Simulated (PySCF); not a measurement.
[Co(NCS)6]4-: Co(II) (d7), charge -4. The structure is a PBE0-D3(BJ)/def2-SVP, IEF-PCM water geometry optimised for multiplicity 4; coordination octahedral, point group C2, metal–donor distances 2.11–2.14 Å.

Method (PySCF 2.14, density fitting): CASSCF(7,5) with orbitals averaged over all microstates of the shell, strongly contracted NEVPT2 on the averaged canonical orbitals; basis x2c-TZVPall on the metal, x2c-SVPall elsewhere; spin-free X2C; IEF-PCM water; spin-orbit coupling by state interaction with the mean-field operator over all roots.

CASSCF energies above the lowest CASSCF root:

```csv
state,CASSCF / cm⁻¹
4B (from 4T1g),0
4B (from 4T1g),16
4A (from 4T1g),16
4A (from 4T2g),6733
4B (from 4T2g),7133
4A (from 4T2g),7134
2A (from 2Eg),13790
2B (from 2Eg),14344
4B (from 4A2g),15203
2B (from 2T1g),19698
2A (from 2T1g),19775
2B (from 2T1g),19776
2A (from 2T2g),20073
2B (from 2T2g),20074
2A (from 2T2g),20492
4A (from 4T1g),23666
4B (from 4T1g),23670
4B (from 4T1g),24158
2A (from 2A1g),24892
2B (from 2T1g),25745
2A (from 2T1g),25746
2B (from 2T1g),25790
```

**Question.** How does dynamic correlation (SC-NEVPT2) move these states?

**Answer.** 
| state | NEVPT2 / cm⁻¹ | shift / cm⁻¹ |
| --- | --- | --- |
| 4B (from 4T1g) | 0 | 0 |
| 4B (from 4T1g) | 26 | +10 |
| 4A (from 4T1g) | 26 | +10 |
| 4A (from 4T2g) | 8600 | +1866 |
| 4B (from 4T2g) | 9088 | +1955 |
| 4A (from 4T2g) | 9089 | +1955 |
| 2A (from 2Eg) | 9802 | -3988 |
| 2B (from 2Eg) | 10514 | -3829 |
| 4B (from 4A2g) | 19068 | +3866 |
| 2B (from 2T1g) | 18208 | -1490 |
| 2A (from 2T1g) | 18264 | -1511 |
| 2B (from 2T1g) | 18264 | -1512 |
| 2A (from 2T2g) | 18566 | -1507 |
| 2B (from 2T2g) | 18567 | -1507 |
| 2A (from 2T2g) | 19179 | -1313 |
| 4A (from 4T1g) | 22318 | -1347 |
| 4B (from 4T1g) | 22322 | -1348 |
| 4B (from 4T1g) | 22912 | -1246 |
| 2A (from 2A1g) | 25396 | +505 |
| 2B (from 2T1g) | 22509 | -3236 |
| 2A (from 2T1g) | 22510 | -3236 |
| 2B (from 2T1g) | 22471 | -3319 |

4A (from 4T1g) (26 cm⁻¹), 4B (from 4T1g) (26 cm⁻¹) lie within 300 cm⁻¹ of 4B (from 4T1g) at NEVPT2 level, inside the method's error: they are parts of one split term, whose order is undecided. NEVPT2 lifts 4A (from 4T2g) from 6733 to 8600 cm⁻¹; on the d shell alone it tends to overshoot states that fill the eg-type orbitals. Gaps between spin states lean to high spin in this active space.

The PySCF run behind this (19 atoms in its input) needed 2.6 min (wall time) on one thread of Arm Neoverse V1, with a peak memory of 1.1 GiB. The host was shared with other jobs, which can slow a run.
